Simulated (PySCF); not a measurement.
The bridging unit E of a benzo-fused heterole is swapped. All species are isolated molecules in the gas phase. Strings in code marks are SMILES.

The S1 excitation (TDA) from two functionals at the same geometries (PBE0-D3(BJ)/def2-SVP), both in PySCF: PBE-D3(BJ)/def2-TZVP and ωB97X-D3(BJ)/def2-TZVP. Excitations are Tamm–Dancoff values on a coarser integration grid. The basis has no diffuse functions, so Rydberg states are missing or too high.

| species | PBE-D3(BJ)/def2-TZVP (eV) |
|---|---|
| E = O (`c1c2c(ccc1)cco2`) | 4.78 |
| E = [Se] (`c1cc2ccccc2[se]1`) | 4.20 |
| E = N(C) (`Cn1ccc2ccccc21`) | 4.37 |
| E = C (`C1=Cc2ccccc2C1`) | 4.47 |
| E = [SiH2] (`[SiH2]1c2ccccc2C=C1`) | 4.14 |
| E = [GeH2] (`c12C=[CH][GeH2][c]2cccc1`) | 4.25 |
| E = [SnH2] (`c12C=[CH][SnH2][c]1cccc2`) | 4.26 |
| E = [BH] (`c12C=CBc2cccc1`) | 2.47 |
| E = C(C)(C) (`CC1(C)C=Cc2ccccc21`) | 4.45 |
| E = [Si](F)(F) (`F[Si]1(F)C=Cc2ccccc21`) | 3.94 |

Task: What does ωB97X-D3(BJ)/def2-TZVP give for each?

Result: 
- E = O (`c1c2c(ccc1)cco2`): 5.31
- E = [Se] (`c1cc2ccccc2[se]1`): 4.93
- E = N(C) (`Cn1ccc2ccccc21`): 5.13
- E = C (`C1=Cc2ccccc2C1`): 5.19
- E = [SiH2] (`[SiH2]1c2ccccc2C=C1`): 4.76
- E = [GeH2] (`c12C=[CH][GeH2][c]2cccc1`): 4.90
- E = [SnH2] (`c12C=[CH][SnH2][c]1cccc2`): 4.88
- E = [BH] (`c12C=CBc2cccc1`): 3.07
- E = C(C)(C) (`CC1(C)C=Cc2ccccc21`): 5.18
- E = [Si](F)(F) (`F[Si]1(F)C=Cc2ccccc21`): 4.54
Over these rows, drawn at random from the members with no instability flagged (it was tested for open shells, ions and some series alone), PBE minus ωB97X-D3(BJ): mean -0.66 eV, from -0.76 eV to -0.54 eV.
